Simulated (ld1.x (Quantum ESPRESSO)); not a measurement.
# Building the TM potential for iron (Fe) (PBE, scalar-relativistic).

The input file (ld1.x (Quantum ESPRESSO) 7.5):

```
&input
   title='Fe', zed=26., rel=1, dft='PBE', iswitch=3,
   config='[Ar] 3d7 4s1 4p0',
   nld=3, rlderiv=3.40, eminld=-2.0, emaxld=5.0, deld=0.02
 /
 &inputp
   pseudotype=2, tm=.true., lloc=0,
   nlcc=.true., new_core_ps=.true.,
   file_pseudopw='Fe.UPF', file_wfcaegen='ae.wfc', file_wfcncgen='nc.wfc', file_beta='beta', file_chi='chi'
 /
3
4P  2  1   0.00   0.00  3.15  3.15  0.0
3D  3  2   7.00   0.00  1.45  1.45  0.0
4S  1  0   1.00   0.00  2.35  2.35  0.0
 &test
   configts(1)='3d7 4s1 4p0'
 /
```

Command:

```bash
ld1.x < Fe.in > Fe.out
```

Resulting log (shortened: banner, matrices, multipoles, cross overlaps and the repeated all-electron block are left out):

```
Program LD1 v.7.5
     --------------------------- All-electron run ----------------------------

     Fe
     scalar relativistic calculation

     atomic number is 26.00
     dft =PBE   lsd =0 sic =0 latt =0  beta=0.20 tr2=1.0E-14
     Exchange-correlation= PBE
                           (   1   4   3   4   0   0   0)
     mesh =1191 r(mesh) = 101.18024 a.u. xmin = -7.00 dx = 0.01250
     1 Ry =  13.60569312 eV, c = 137.03599908

     n l     nl                  e(Ry)          e(Ha)          e(eV)
     1 0     1S 1( 2.00)      -514.0841      -257.0421     -6994.4707
     2 0     2S 1( 2.00)       -59.8784       -29.9392      -814.6866
     2 1     2P 1( 6.00)       -50.9691       -25.4846      -693.4702
     3 0     3S 1( 2.00)        -6.5767        -3.2883       -89.4800
     3 1     3P 1( 6.00)        -4.0898        -2.0449       -55.6443
     3 2     3D 1( 7.00)        -0.2803        -0.1402        -3.8141
     4 0     4S 1( 1.00)        -0.3127        -0.1564        -4.2548
     4 1     4P 1( 0.00)        -0.0638        -0.0319        -0.8674

     final scf error:  9.9E-15 reached in  29 iterations

     Etot =   -2544.960455 Ry,   -1272.480228 Ha,  -34625.950962 eV

     Ekin =    2575.357178 Ry,    1287.678589 Ha,   35039.519449 eV
     Encl =   -6093.264317 Ry,   -3046.632159 Ha,  -82903.084416 eV
     Eh   =    1084.429008 Ry,     542.214504 Ha,   14754.408296 eV
     Exc  =    -111.482324 Ry,     -55.741162 Ha,   -1516.794291 eV

     normalization and overlap integrals

     s(1S/1S) =  1.000000  <r> =   0.0585  <r2> =    0.0046  r(max) =   0.0385
     s(2S/2S) =  1.000000  <r> =   0.2669  <r2> =    0.0841  r(max) =   0.2213
     s(2P/2P) =  1.000000  <r> =   0.2355  <r2> =    0.0682  r(max) =   0.1790
     s(3S/3S) =  1.000000  <r> =   0.8143  <r2> =    0.7666  r(max) =   0.6990
     s(3P/3P) =  1.000000  <r> =   0.8648  <r2> =    0.8849  r(max) =   0.7167
     s(3D/3D) =  1.000000  <r> =   1.2744  <r2> =    2.3368  r(max) =   0.7257
     s(4S/4S) =  1.000000  <r> =   3.2052  <r2> =   12.0768  r(max) =   2.5330
     s(4P/4P) =  1.000000  <r> =   5.1768  <r2> =   32.7389  r(max) =   3.7788

     ------------------------ End of All-electron run ------------------------

     --------------------- Generating NC pseudopotential ---------------------

      Generating local pot.: lloc=0, matching radius rcloc =   2.3500

      Computing core charge for nlcc:

       r > 0.79 : true rho core
      Core charge pseudized with two Bessel functions
      Integrated core pseudo-charge :   9.65

      Wfc   4P  rcut= 3.133  Using Troullier-Martins method

      Wfc   3D  rcut= 1.443  Using Troullier-Martins method

     ------------------- End of pseudopotential generation -------------------

     Computing logarithmic derivative in   3.39795
     Computing logarithmic derivative in   3.39795
     Computing the partial wave expansion
       no projector for channel:   0
     R is outside the sphere for l=    1 j= 0.00
     R is outside the sphere for l=    2 j= 0.00

     ---------------------- Testing the pseudopotential ----------------------

     Fe
     scalar relativistic calculation

     atomic number is 26.00   valence charge is  8.00
     dft =PBE   lsd =0 sic =0 latt =0  beta=0.20 tr2=1.0E-14
     mesh =1191 r(mesh) = 101.18024 xmin = -7.00 dx = 0.01250

     n l     nl             e AE (Ry)        e PS (Ry)    De AE-PS (Ry)
     3 2     3D   1( 7.00)       -0.28033       -0.28033        0.00000
     1 0     4S   1( 1.00)       -0.31273       -0.31273        0.00000
     2 1     4P   1( 0.00)       -0.06376       -0.06376       -0.00000

     eps = 9.1E-15  iter = 11

     Etot =   -2544.960455 Ry,   -1272.480228 Ha,  -34625.950962 eV
     Etotps =   -60.702601 Ry,     -30.351301 Ha,    -825.900963 eV

     Ekin =      72.259637 Ry,      36.129818 Ha,     983.142441 eV
     Encl =     -61.680442 Ry,     -30.840221 Ha,    -839.205166 eV
     Ehrt =      41.491117 Ry,      20.745558 Ha,     564.515401 eV
     Ecxc =     -31.177135 Ry,     -15.588567 Ha,    -424.186530 eV
     (Ecc =     -18.057529 Ry,      -9.028764 Ha,    -245.685194 eV)
     Epseu=     -81.595778 Ry,     -40.797889 Ha,   -1110.167109 eV

     ---------------------- End of pseudopotential test ----------------------
```

Generation and configuration tests took about 3.1 s on one core of a shared server CPU.

Transferability test of the new file with ld1.x, input:

```
&input
   title='Fe', zed=26., rel=1, dft='PBE', iswitch=2,
   config='[Ar] 3d7 4s1 4p0'
 /
 &test
   file_pseudo='Fe.UPF', nconf=8,
   configts(1)='3d7 4s1 4p0',
   configts(2)='3d6 4s2 4p0',
   configts(3)='3d6 4s1 4p0',
   configts(4)='3d6 4s0 4p0',
   configts(5)='3d6.5 4s1.5 4p0',
   configts(6)='3d7 4s0 4p0',
   configts(7)='3d6 4s0 4p1',
   configts(8)='3d6 4s1.5 4p0'
 /
```

```bash
ld1.x < Fe.test.in > Fe.test.out
```

Pseudopotential blocks of its output, shortened (energy terms left out; the distinct warnings before each block abridged to one line each):

```
     ---------------------- Testing the pseudopotential ----------------------

     n l     nl             e AE (Ry)        e PS (Ry)    De AE-PS (Ry)
     3 2     3D   1( 7.00)       -0.28033       -0.28033        0.00000
     1 0     4S   1( 1.00)       -0.31273       -0.31273        0.00000
     2 1     4P   1( 0.00)       -0.06376       -0.06375       -0.00000

     eps = 3.0E-15  iter = 14

     Etot =   -2544.960455 Ry,   -1272.480228 Ha,  -34625.950962 eV
     Etotps =   -60.702601 Ry,     -30.351300 Ha,    -825.900960 eV

     ---------------------- End of pseudopotential test ----------------------

          BEWARE! Errors in PS-KS equations
     ---------------------- Testing the pseudopotential ----------------------

     n l     nl             e AE (Ry)        e PS (Ry)    De AE-PS (Ry)
     3 2     3D   1( 6.00)       -0.55159       -0.58945        0.03786  !
     1 0     4S   1( 2.00)       -0.38894       -0.38539       -0.00355
     2 1     4P   1( 0.00)       -0.09741       -0.09476       -0.00265

     eps = 3.7E-16  iter = 19

     Etot =   -2544.902313 Ry,   -1272.451157 Ha,  -34625.159902 eV
     Etotps =   -60.626647 Ry,     -30.313324 Ha,    -824.867559 eV
     dEtot_ae =       0.058142 Ry
     dEtot_ps =       0.075954 Ry,   Delta E=      -0.017812 Ry

     ---------------------- End of pseudopotential test ----------------------

          ---------------------- Testing the pseudopotential ----------------------

     n l     nl             e AE (Ry)        e PS (Ry)    De AE-PS (Ry)
     3 2     3D   1( 6.00)       -1.17273       -1.21029        0.03756  !
     1 0     4S   1( 1.00)       -0.90612       -0.90416       -0.00197
     2 1     4P   1( 0.00)       -0.53939       -0.53607       -0.00332

     eps = 2.4E-15  iter = 12

     Etot =   -2544.260749 Ry,   -1272.130374 Ha,  -34616.430970 eV
     Etotps =   -59.988117 Ry,     -29.994058 Ha,    -816.179907 eV
     dEtot_ae =       0.699707 Ry
     dEtot_ps =       0.714484 Ry,   Delta E=      -0.014778 Ry

     ---------------------- End of pseudopotential test ----------------------

          ---------------------- Testing the pseudopotential ----------------------

     n l     nl             e AE (Ry)        e PS (Ry)    De AE-PS (Ry)
     3 2     3D   1( 6.00)       -1.89018       -1.93288        0.04270  !
     1 0     4S   1( 0.00)       -1.48462       -1.48942        0.00480
     2 1     4P   1( 0.00)       -1.05088       -1.05164        0.00076

     eps = 2.0E-15  iter =  8

     Etot =   -2543.069838 Ry,   -1271.534919 Ha,  -34600.227810 eV
     Etotps =   -58.796136 Ry,     -29.398068 Ha,    -799.962190 eV
     dEtot_ae =       1.890617 Ry
     dEtot_ps =       1.906464 Ry,   Delta E=      -0.015848 Ry

     ---------------------- End of pseudopotential test ----------------------

          ---------------------- Testing the pseudopotential ----------------------

     n l     nl             e AE (Ry)        e PS (Ry)    De AE-PS (Ry)
     3 2     3D   1( 6.50)       -0.40285       -0.41688        0.01403  !
     1 0     4S   1( 1.50)       -0.34832       -0.34592       -0.00241
     2 1     4P   1( 0.00)       -0.07918       -0.07777       -0.00142

     eps = 5.8E-15  iter = 13

     Etot =   -2544.955774 Ry,   -1272.477887 Ha,  -34625.887277 eV
     Etotps =   -60.694197 Ry,     -30.347099 Ha,    -825.786623 eV
     dEtot_ae =       0.004681 Ry
     dEtot_ps =       0.008404 Ry,   Delta E=      -0.003723 Ry

     ---------------------- End of pseudopotential test ----------------------

          BEWARE! Errors in PS-KS equations
     ---------------------- Testing the pseudopotential ----------------------

     n l     nl             e AE (Ry)        e PS (Ry)    De AE-PS (Ry)
     3 2     3D   1( 7.00)       -0.84460       -0.83997       -0.00463
     1 0     4S   1( 0.00)       -0.79203       -0.79513        0.00311
     2 1     4P   1( 0.00)       -0.46057       -0.46306        0.00249

     eps = 8.7E-15  iter =  7

     Etot =   -2544.414572 Ry,   -1272.207286 Ha,  -34618.523850 eV
     Etotps =   -60.155288 Ry,     -30.077644 Ha,    -818.454395 eV
     dEtot_ae =       0.545883 Ry
     dEtot_ps =       0.547312 Ry,   Delta E=      -0.001430 Ry

     ---------------------- End of pseudopotential test ----------------------

          ---------------------- Testing the pseudopotential ----------------------

     n l     nl             e AE (Ry)        e PS (Ry)    De AE-PS (Ry)
     3 2     3D   1( 6.00)       -1.27677       -1.31975        0.04298  !
     1 0     4S   1( 0.00)       -0.97030       -0.97063        0.00034
     2 1     4P   1( 1.00)       -0.59405       -0.59200       -0.00205

     eps = 9.2E-15  iter = 13

     Etot =   -2543.889275 Ry,   -1271.944637 Ha,  -34611.376809 eV
     Etotps =   -59.614763 Ry,     -29.807381 Ha,    -811.100166 eV
     dEtot_ae =       1.071181 Ry
     dEtot_ps =       1.087838 Ry,   Delta E=      -0.016658 Ry

     ---------------------- End of pseudopotential test ----------------------

          ---------------------- Testing the pseudopotential ----------------------

     n l     nl             e AE (Ry)        e PS (Ry)    De AE-PS (Ry)
     3 2     3D   1( 6.00)       -0.84863       -0.88593        0.03730  !
     1 0     4S   1( 1.50)       -0.63870       -0.63543       -0.00327
     2 1     4P   1( 0.00)       -0.30701       -0.30350       -0.00351

     eps = 7.7E-15  iter = 15

     Etot =   -2544.646255 Ry,   -1272.323128 Ha,  -34621.676053 eV
     Etotps =   -60.372305 Ry,     -30.186152 Ha,    -821.407052 eV
     dEtot_ae =       0.314200 Ry
     dEtot_ps =       0.330296 Ry,   Delta E=      -0.016096 Ry

     ---------------------- End of pseudopotential test ----------------------
```
